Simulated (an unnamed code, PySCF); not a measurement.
Donor–acceptor adduct: BFH2 (SMILES BF) (first 4 atoms) with NH3 (SMILES N); geometry from B3LYP-D3(BJ)/def2-TZVP, rigid monomers moved along the line of their centres of mass till B1···N5 is 2.31 Å.
(charge 0, multiplicity 1):
```xyz
8

B     -0.126    -0.373     1.437
F      0.937     0.379     0.922
H     -1.221     0.094     1.209
H     -0.026    -1.566     1.253
N     -0.074    -0.274     3.747
H     -0.124     0.709     4.001
H      0.834    -0.630     4.038
H     -0.798    -0.778     4.251
```

Interaction energies are E(AB) − E(A) − E(B) at the monomers' geometry in the complex; basis-set methods are counterpoise corrected. Rows marked so take none.

Frozen-core correlation. CBS(a, b) extrapolates the correlation energy as X⁻³ and adds the Hartree–Fock energy of set b. Rows in 6-31G* carry no dispersion term and start afresh at each structure (6-31G* with six Cartesian d functions).

The values were computed with the unnamed code with Gaussian orbitals; PySCF for 6-31G* rows. Values without a source in brackets are computed.

### Question
What interaction energy does HF/6-31G* (no counterpoise) give?

### Answer
-875 meV

### Question
What is the computed interaction energy (MP2/aug-cc-pVDZ)?

### Answer
-810 meV

### Question
Predict the interaction energy from MP2/CBS(aug-cc-pVDZ, aug-cc-pVTZ) + ΔCCSD(T)/aug-cc-pVDZ.

### Answer
-837 meV
